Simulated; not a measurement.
Nudged elastic band run: ClH6OSiSn

Input:

```yaml
crystal:
  periodic: [false, false, false]
  atoms:
    - { symbol: Sn, position_ang: [0.034314, -0.008546, -0.406221] }
    - { symbol: Cl, position_ang: [0.107827, 0.110548, 1.968984] }
    - { symbol: H, position_ang: [1.631342, -0.078867, -1.00502] }
    - { symbol: H, position_ang: [-0.967694, 1.287176, -0.919435] }
    - { symbol: O, position_ang: [-0.752562, -1.763959, -0.906301] }
    - { symbol: H, position_ang: [-1.619631, -1.918149, -0.503546] }
    - { symbol: Si, position_ang: [0.024084, 0.037114, 5.79175] }
    - { symbol: H, position_ang: [-0.732639, -1.172397, 6.233407] }
    - { symbol: H, position_ang: [1.439422, -0.021145, 6.264692] }
    - { symbol: H, position_ang: [-0.644162, 1.283625, 6.27209] }
magnetization:
  spin_polarized: true
  initial_magnetization: 1
basis:
  gaussian: { orbitals: def2-SVP }
hamiltonian:
  xc: b3lyp
neb:
  order_check: false
  images: 7
  f_tol: 0.05
  max_iterations: 60
  final_atoms:
    - { symbol: Sn, position_ang: [0.28609091, -0.16369094, -0.55464877] }
    - { symbol: Cl, position_ang: [0.05413387, 0.29608983, 3.54953405] }
    - { symbol: H, position_ang: [1.42593143, -0.0776425, -1.87414348] }
    - { symbol: H, position_ang: [-0.8282976, 1.19233213, -0.64155081] }
    - { symbol: O, position_ang: [-0.7552125, -1.81265788, -1.06339201] }
    - { symbol: H, position_ang: [-1.56679807, -1.91080537, -0.54520369] }
    - { symbol: Si, position_ang: [-0.01243292, 0.09268688, 5.62327895] }
    - { symbol: H, position_ang: [-0.78313454, -1.13383617, 5.9603774] }
    - { symbol: H, position_ang: [1.37850268, -0.01808346, 6.13675147] }
    - { symbol: H, position_ang: [-0.67848226, 1.29100749, 6.19939689] }
  initial_path:
    images:
      - { positions_ang: [[0.034314, -0.008546, -0.406221], [0.107827, 0.110548, 1.968984], [1.631342, -0.078867, -1.00502], [-0.967694, 1.287176, -0.919435], [-0.752562, -1.763959, -0.906301], [-1.619631, -1.918149, -0.503546], [0.024084, 0.037114, 5.79175], [-0.732639, -1.172397, 6.233407], [1.439422, -0.021145, 6.264692], [-0.644162, 1.283625, 6.27209]] }
      - { positions_ang: [[0.02572184, -0.00634163, -0.30465995], [0.08093846, 0.08285617, 2.14174378], [1.6336748, -0.0594685, -0.89865977], [-0.93031964, 1.32063261, -0.83432973], [-0.79565757, -1.72248877, -0.84294022], [-1.55970264, -1.95445246, -0.34778143], [0.018206, 0.02766857, 5.61631827], [-0.73551255, -1.16882491, 6.06938055], [1.423383, -0.03261905, 6.0928294], [-0.64043069, 1.26843797, 6.0984991]] }
      - { positions_ang: [[0.01712968, -0.00413726, -0.2030989], [0.05404992, 0.05516433, 2.31450357], [1.63600759, -0.04007, -0.79229955], [-0.89294528, 1.35408922, -0.74922447], [-0.83875314, -1.68101854, -0.77957944], [-1.49977429, -1.99075591, -0.19201685], [0.012328, 0.01822314, 5.44088654], [-0.73838611, -1.16525283, 5.9053541], [1.40734399, -0.0440931, 5.9209668], [-0.63669937, 1.25325094, 5.9249082]] }
      - { positions_ang: [[0.00853752, -0.00193288, -0.10153785], [0.02716138, 0.0274725, 2.48726335], [1.63834039, -0.0206715, -0.68593932], [-0.85557091, 1.38754583, -0.6641192], [-0.88184871, -1.63954831, -0.71621866], [-1.43984593, -2.02705937, -0.03625228], [0.00645, 0.00877771, 5.26545481], [-0.74125966, -1.16168074, 5.74132765], [1.39130499, -0.05556715, 5.7491042], [-0.63296806, 1.23806391, 5.7513173]] }
      - { positions_ang: [[-5.464e-05, 0.00027149, 2.32e-05], [0.00027284, -0.00021934, 2.66002314], [1.64067318, -0.00127299, -0.57957909], [-0.81819655, 1.42100245, -0.57901393], [-0.92494428, -1.59807808, -0.65285788], [-1.37991757, -2.06336282, 0.1195123], [0.000572, -0.00066772, 5.09002308], [-0.74413321, -1.15810865, 5.5773012], [1.37526598, -0.0670412, 5.5772416], [-0.62923674, 1.22287688, 5.5777264]] }
      - { positions_ang: [[0.07148175, -0.04071912, -0.13864479], [0.0137381, 0.07385795, 2.88240086], [1.58698774, -0.02036537, -0.90322019], [-0.82072181, 1.36383487, -0.59464815], [-0.88251134, -1.65172303, -0.75549141], [-1.4266377, -2.02522346, -0.0466667], [-0.00267923, 0.02267093, 5.22333704], [-0.75388354, -1.15204053, 5.67307025], [1.37607516, -0.05480176, 5.71711907], [-0.64154812, 1.23990953, 5.73314402]] }
      - { positions_ang: [[0.14301814, -0.08170973, -0.27731278], [0.02720335, 0.14793524, 3.10477859], [1.53330231, -0.03945775, -1.22686129], [-0.82324708, 1.30666729, -0.61028237], [-0.84007839, -1.70536798, -0.85812495], [-1.47335782, -1.9870841, -0.21284569], [-0.00593046, 0.04600958, 5.35665101], [-0.76363388, -1.14597241, 5.7688393], [1.37688433, -0.04256233, 5.85699654], [-0.6538595, 1.25694218, 5.88856164]] }
      - { positions_ang: [[0.21455452, -0.12270034, -0.41598078], [0.04066861, 0.22201254, 3.32715632], [1.47961687, -0.05855012, -1.55050238], [-0.82577234, 1.24949971, -0.62591659], [-0.79764545, -1.75901293, -0.96075848], [-1.52007795, -1.94894473, -0.37902469], [-0.00918169, 0.06934823, 5.48996498], [-0.77338421, -1.13990429, 5.86460835], [1.37769351, -0.0303229, 5.99687401], [-0.66617088, 1.27397483, 6.04397926]] }
      - { positions_ang: [[0.28609091, -0.16369094, -0.55464877], [0.05413387, 0.29608983, 3.54953405], [1.42593143, -0.0776425, -1.87414348], [-0.8282976, 1.19233213, -0.64155081], [-0.7552125, -1.81265788, -1.06339201], [-1.56679807, -1.91080537, -0.54520369], [-0.01243292, 0.09268688, 5.62327895], [-0.78313454, -1.13383617, 5.9603774], [1.37850268, -0.01808346, 6.13675147], [-0.67848226, 1.29100749, 6.19939689]] }
```

Command:

```bash
$ dft run input.yaml --threads 4 --pin off --max-ram 5120MiB --backend cpu --events-out ev --progress --plain --runs-dir out
```

Output, in part (warnings, iteration lines, the closing report on the highest movable image, with atoms numbered from 0):

```
NEB end point (image 0): max|allowed force component| = 2.371e-2 eV/Å (the criterion of neb.relax_end_points is 1.000e-2)
NEB end point (image 8): max|allowed force component| = 1.662e-2 eV/Å (the criterion of neb.relax_end_points is 1.000e-2)
NEB iter   1: max|band force component| = 1.831e0 eV/Å  barrier→ = 0.2539 eV  barrier← = 0.9156 eV  Δτ_max = 0.2000 Å  (258 SCF iters)
NEB iter   2: max|band force component| = 1.514e0 eV/Å  barrier→ = 0.1406 eV  barrier← = 0.8023 eV  Δτ_max = 0.1896 Å  (221 SCF iters)
NEB iter   3: max|band force component| = 1.626e0 eV/Å  barrier→ = 0.1581 eV  barrier← = 0.8198 eV  Δτ_max = 0.0731 Å  (231 SCF iters)
NEB iter   4: max|band force component| = 3.780e-1 eV/Å  barrier→ = 0.1356 eV  barrier← = 0.7973 eV  CI = image 3  Δτ_max = 0.0515 Å  (203 SCF iters)
NEB iter   5: max|band force component| = 2.503e-1 eV/Å  barrier→ = 0.1440 eV  barrier← = 0.8057 eV  CI = image 3  Δτ_max = 0.1001 Å  (206 SCF iters)
NEB iter   6: max|band force component| = 4.847e-1 eV/Å  barrier→ = 0.1730 eV  barrier← = 0.8347 eV  CI = image 3  Δτ_max = 0.0501 Å  (219 SCF iters)
NEB iter   7: max|band force component| = 1.292e-1 eV/Å  barrier→ = 0.1698 eV  barrier← = 0.8315 eV  CI = image 3  Δτ_max = 0.1001 Å  (219 SCF iters)
NEB iter   8: max|band force component| = 8.997e-2 eV/Å  barrier→ = 0.1666 eV  barrier← = 0.8283 eV  CI = image 3  Δτ_max = 0.0998 Å  (223 SCF iters)
NEB iter   9: max|band force component| = 7.650e-2 eV/Å  barrier→ = 0.1665 eV  barrier← = 0.8282 eV  CI = image 3  Δτ_max = 0.0162 Å  (228 SCF iters)
NEB iter  10: max|band force component| = 3.708e-2 eV/Å  barrier→ = 0.1664 eV  barrier← = 0.8281 eV  CI = image 3  Δτ_max = 0.0000 Å  (420 SCF iters)
Total energy: -28370.39557139 eV, -1042.5928071038 hartree
Atom 0 at     0.036389    -0.020523     0.039829 Å, force     0.001522    -0.005754    -0.008098 eV/Å
Atom 1 at     0.028892    -0.001971     2.573358 Å, force    -0.004234    -0.000090     0.000975 eV/Å
Atom 2 at     1.644910    -0.050382    -0.569924 Å, force     0.002263     0.000590     0.003386 eV/Å
Atom 3 at    -0.932970     1.304212    -0.514583 Å, force    -0.000795     0.002222     0.001672 eV/Å
Atom 4 at    -0.727412    -1.744587    -0.622706 Å, force    -0.004967     0.007839     0.004966 eV/Å
Atom 5 at    -1.650476    -1.867933    -0.358846 Å, force     0.003792    -0.004755    -0.002686 eV/Å
Atom 6 at     0.032055     0.032991     5.217908 Å, force    -0.000510    -0.001879     0.002051 eV/Å
Atom 7 at    -0.697759    -1.183430     5.675216 Å, force     0.002011     0.003141     0.000621 eV/Å
Atom 8 at     1.448461     0.013928     5.681313 Å, force    -0.001007     0.000473    -0.001020 eV/Å
Atom 9 at    -0.661789     1.273096     5.668834 Å, force     0.001924    -0.001786    -0.001867 eV/Å
Dipole moment:    -0.156816     0.238248    -0.031514 e Å
```

It converged. A vibrational analysis at the climbing image gives one clearly imaginary mode, 238i cm⁻¹: a first-order saddle point.

Final band (atoms are numbered from 1 in the order of the input):

```tsv
image	path coordinate (Å)	energy (eV)	Sn1–Cl2 (Å)	Cl2–Si7 (Å)
0	0.00	0.000	2.38	3.82
1	0.53	0.009	2.38	3.48
2	1.05	0.053	2.39	3.13
3	1.58	0.166	2.53	2.64
4	2.13	-0.487	3.11	2.12
5	2.68	-0.614	3.46	2.09
6	3.23	-0.651	3.79	2.09
7	3.78	-0.659	3.99	2.08
8	4.34	-0.662	4.14	2.08
```

Time of the run: 3.3 min on 4 threads of Arm Neoverse V2, on a shared host, peak memory 0.4 GiB.
